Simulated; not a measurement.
## Molecular dynamics of CH$_{5}$BFN

The input (input.yaml):

```yaml
crystal:
  periodic: [false, false, false]
  atoms:
    - { symbol: "N", position_ang: [-0.643712, 0.708892, -0.932121] }
    - { symbol: C, position_ang: [0.27216, -0.277836, -0.357486] }
    - { symbol: B, position_ang: [0.056444, -0.555994, 1.168383] }
    - { symbol: F, position_ang: [-0.710657, 0.253033, 1.895634] }
    - { symbol: H, position_ang: [-0.316667, 1.017059, -1.844952] }
    - { symbol: H, position_ang: [-0.68838, 1.535912, -0.341706] }
    - { symbol: H, position_ang: [1.355541, -0.03766, -0.459427] }
    - { symbol: H, position_ang: [0.164033, -1.23453, -0.891932] }
    - { symbol: H, position_ang: [0.599637, -1.455175, 1.746508] }
basis:
  gaussian: { orbitals: "6-31G*" }
hamiltonian:
  xc: b3lyp
md:
  timestep: 0.5
  n_steps: 300
  ensemble: nve_milne
  temperature: 500.0
  initial_velocities: maxwell_boltzmann
  seed: 479274
  masses: [{ species: H, mass: 2.014 }]
scf:
  lower_state_search: "off"
```

Command:

```bash
$ dft run input.yaml --threads 1 --pin off --max-ram 2048MiB --backend cpu --events-out ev --progress --plain --runs-dir out
```

It starts from a relaxed structure.

Output, in part (step lines, the closing report, with atoms numbered from 0):

```
md step     0: t =     0.00 fs  T =   500.0 K  F+E_penalty+E_count = -6002.74158548 eV  E_kin = 0.452410 eV  conserved = -6002.28917548 eV  (13 SCF iters)
md step     1: t =     0.50 fs  T =   485.2 K  F+E_penalty+E_count = -6002.72798696 eV  E_kin = 0.439060 eV  conserved = -6002.28892688 eV  (20 SCF iters)
md step     2: t =     1.00 fs  T =   443.7 K  F+E_penalty+E_count = -6002.69065699 eV  E_kin = 0.401451 eV  conserved = -6002.28920631 eV  (20 SCF iters)
md step     3: t =     1.50 fs  T =   384.4 K  F+E_penalty+E_count = -6002.63703582 eV  E_kin = 0.347782 eV  conserved = -6002.28925372 eV  (18 SCF iters)
md step     4: t =     2.00 fs  T =   318.0 K  F+E_penalty+E_count = -6002.57698374 eV  E_kin = 0.287758 eV  conserved = -6002.28922534 eV  (19 SCF iters)
md step     5: t =     2.50 fs  T =   255.9 K  F+E_penalty+E_count = -6002.52078376 eV  E_kin = 0.231563 eV  conserved = -6002.28922038 eV  (19 SCF iters)
md step     6: t =     3.00 fs  T =   207.4 K  F+E_penalty+E_count = -6002.47686551 eV  E_kin = 0.187627 eV  conserved = -6002.28923853 eV  (19 SCF iters)
md step     7: t =     3.50 fs  T =   177.6 K  F+E_penalty+E_count = -6002.44992985 eV  E_kin = 0.160694 eV  conserved = -6002.28923614 eV  (19 SCF iters)
[... lines left out ...]
md step   297: t =   148.50 fs  T =   315.5 K  F+E_penalty+E_count = -6002.57467483 eV  E_kin = 0.285435 eV  conserved = -6002.28923954 eV  (19 SCF iters)
md step   298: t =   149.00 fs  T =   291.2 K  F+E_penalty+E_count = -6002.55270122 eV  E_kin = 0.263476 eV  conserved = -6002.28922568 eV  (18 SCF iters)
md step   299: t =   149.50 fs  T =   263.4 K  F+E_penalty+E_count = -6002.52754798 eV  E_kin = 0.238323 eV  conserved = -6002.28922505 eV  (19 SCF iters)
md step   300: t =   150.00 fs  T =   237.2 K  F+E_penalty+E_count = -6002.50382398 eV  E_kin = 0.214585 eV  conserved = -6002.28923866 eV  (19 SCF iters)
Total energy: -6002.50400459 eV, -220.5879535254 hartree
Atom 0 at    -0.594447     0.749908    -0.931690 Å, force    -0.710163     1.776491     1.707667 eV/Å
Atom 1 at     0.234733    -0.274923    -0.381054 Å, force     1.731345     0.541963     1.695764 eV/Å
Atom 2 at     0.097119    -0.484206     1.200018 Å, force     1.026259    -0.724620    -1.118924 eV/Å
Atom 3 at    -0.768750     0.177322     1.924520 Å, force    -0.428129     0.393279     0.401622 eV/Å
Atom 4 at    -0.391118     0.862384    -1.875093 Å, force     0.267818     0.210190    -2.370603 eV/Å
Atom 5 at    -0.456010     1.709603    -0.529867 Å, force     0.001422    -1.326155    -0.077614 eV/Å
Atom 6 at     1.375978    -0.249413    -0.598496 Å, force    -1.137399     0.269815     0.209939 eV/Å
Atom 7 at    -0.051215    -1.192569    -0.831828 Å, force    -0.389016    -1.376805    -0.493745 eV/Å
Atom 8 at     0.846789    -1.278156     1.739042 Å, force    -0.362136     0.235841     0.045894 eV/Å
Dipole moment:     0.282488     0.087243    -0.228099 e Å
```

The steps, from the saved trajectory:

```csv
time (fs),T (K),potential energy less start (eV),conserved less start (meV/atom)
0,500,0.000,0.00
5,188,0.282,-0.01
10,254,0.223,-0.01
15,355,0.131,-0.01
20,202,0.269,-0.01
25,389,0.100,0.00
30,282,0.198,-0.01
35,139,0.326,-0.01
40,350,0.136,-0.01
45,293,0.188,0.00
50,179,0.290,0.00
55,270,0.208,-0.01
60,200,0.271,-0.01
65,206,0.266,0.00
70,311,0.171,0.00
75,139,0.326,-0.01
80,198,0.274,-0.01
85,262,0.215,0.00
90,132,0.333,-0.01
95,260,0.217,-0.01
100,215,0.258,-0.01
105,147,0.320,-0.01
110,245,0.231,-0.01
115,204,0.268,-0.01
120,239,0.236,-0.01
125,229,0.245,-0.01
130,184,0.286,-0.01
135,287,0.192,-0.01
140,300,0.181,0.00
145,225,0.249,0.00
150,237,0.238,-0.01
```

The run went to its last step. The conserved energy stayed within 0.028 meV per atom of its start (net change -0.0071 meV per atom), so the integration is sound. Over the second half the temperature averaged 0.46 of the 500 K drawn at the start: a run that starts near a minimum puts about half its kinetic energy into the potential. A run of 0.15 ps of so small a system gives no equilibrium averages.

The same pairs are bonded in the first frame and the last. Pairs count as bonded within 1.25 times the sum of covalent radii (0.12 Å more for H–H).

Last frame:

```xyz
9
Properties=species:S:1:pos:R:3
N -0.594 0.750 -0.932
C 0.235 -0.275 -0.381
B 0.097 -0.484 1.200
F -0.769 0.177 1.925
H -0.391 0.862 -1.875
H -0.456 1.710 -0.530
H 1.376 -0.249 -0.599
H -0.051 -1.193 -0.832
H 0.847 -1.278 1.739
```

Run time: 14 min on 1 thread of Arm Neoverse N1 (shared host), peak memory 0.12 GiB.
